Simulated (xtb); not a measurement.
The aim was a calculation of lead atom (Pb), triplet (GFN-xTB shapes and energies of metal compounds can be far from the true ones) with GFN2-xTB (xtb).

The xtb input:
```
$ xtb mol.xyz --gfn 2 --chrg 1 --uhf 2 --json

# file mol.xyz
1

Pb     0.00000000     0.00000000     0.00000000
```

What the program printed (banner, timings and long lists left out):

```
   ID    Z sym.   atoms
    1   82 Pb     1

           -------------------------------------------------
          |                Calculation Setup                |
           -------------------------------------------------

           -------------------------------------------------
          |                 G F N 2 - x T B                 |
           -------------------------------------------------

          ...................................................
          :                      SETUP                      :
          :.................................................:
          :  # basis functions                   4          :
          :  # atomic orbitals                   4          :
          :  # shells                            2          :
          :  # electrons                         3          :
          :  max. iterations                   250          :
          :  Hamiltonian                  GFN2-xTB          :
          :  restarted?                      false          :
          :  GBSA solvation                  false          :
          :  PC potential                    false          :
          :  electronic temp.          300.0000000     K    :
          :  accuracy                    1.0000000          :
          :  -> integral cutoff          0.2500000E+02      :
          :  -> integral neglect         0.1000000E-07      :
          :  -> SCF convergence          0.1000000E-05 Eh   :
          :  -> wf. convergence          0.1000000E-03 e    :
          :  Broyden damping             0.4000000          :
          :  net charge                          1          :
          :  unpaired electrons                  2          :
          ...................................................

 iter      E             dE          RMSdq      gap      omega  full diag
   1     -1.8331229 -0.183312E+01  0.707E+00    0.00       0.0  T
   2     -1.8331229  0.000000E+00  0.566E+00    0.00       0.0  T
   3     -1.8331229  0.000000E+00  0.436E+00    0.00       0.0  T
   4     -1.8331229  0.000000E+00  0.348E+00    0.00       0.0  T
   5     -1.8331229  0.000000E+00  0.279E+00    0.00       0.0  T
   6     -1.8331229  0.000000E+00  0.223E+00    0.00       0.0  T
   7     -1.8331229  0.000000E+00  0.178E+00    0.00       0.0  T
   8     -1.8331229  0.000000E+00  0.143E+00    0.00       0.0  T
   9     -1.8331229  0.000000E+00  0.114E+00    0.00       0.0  T
[...]
         :: total energy              -1.833122868580 Eh    ::
[...]
         :: total charge               1.000000000000 e     ::
         :::::::::::::::::::::::::::::::::::::::::::::::::::::

           -------------------------------------------------
          |                Property Printout                |
           -------------------------------------------------

    * Orbital Energies and Occupations

         #    Occupation            Energy/Eh            Energy/eV
      -------------------------------------------------------------
         1        2.0000           -1.1180621             -30.4240
         2        0.3333           -0.5265431             -14.3280 (HOMO)
         3        0.3333           -0.5265431             -14.3280 (LUMO)
         4        0.3333           -0.5265431             -14.3280
      -------------------------------------------------------------
                  HL-Gap            0.0000000 Eh            0.0000 eV
             Fermi-level           -0.6747521 Eh          -18.3609 eV

     #   Z          covCN         q      C6AA      α(0)
     1  82 Pb       0.000     1.000   696.075    60.936

 Mol. C6AA /au·bohr⁶  :        696.074764
 Mol. C8AA /au·bohr⁸  :     110199.914289
 Mol. α(0) /au        :         60.936194

Wiberg/Mayer (AO) data.
largest (>0.10) Wiberg bond orders for each atom

 ---------------------------------------------------------------------------
     #   Z sym  total        # sym  WBO       # sym  WBO       # sym  WBO
 ---------------------------------------------------------------------------
     1  82 Pb   0.000
 ---------------------------------------------------------------------------

molecular dipole:
                 x           y           z       tot (Debye)
 q only:        0.000       0.000       0.000
   full:        0.000       0.000       0.000       0.000
molecular quadrupole (traceless):
                xx          xy          yy          xz          yz          zz
 q only:        0.000       0.000       0.000       0.000       0.000       0.000
  q+dip:        0.000       0.000       0.000       0.000       0.000       0.000
   full:        0.000       0.000      -0.000       0.000       0.000       0.000

           -------------------------------------------------
          | TOTAL ENERGY               -1.833122868580 Eh   |
          | GRADIENT NORM               0.000000000000 Eh/α |
          | HOMO-LUMO GAP               0.000000000000 eV   |
           -------------------------------------------------

normal termination of xtb
```

Problem. What went wrong, and how is it mended?

Solution. The charge was typed as 1. The run ends without an error, but with the wrong result: -1.83312 Eh against -2.20303 Eh for the correct input (232.1 kcal/mol). Mend: --chrg 0.
```diff
-$ xtb mol.xyz --gfn 2 --chrg 1 --uhf 2 --json
+$ xtb mol.xyz --gfn 2 --chrg 0 --uhf 2 --json
```
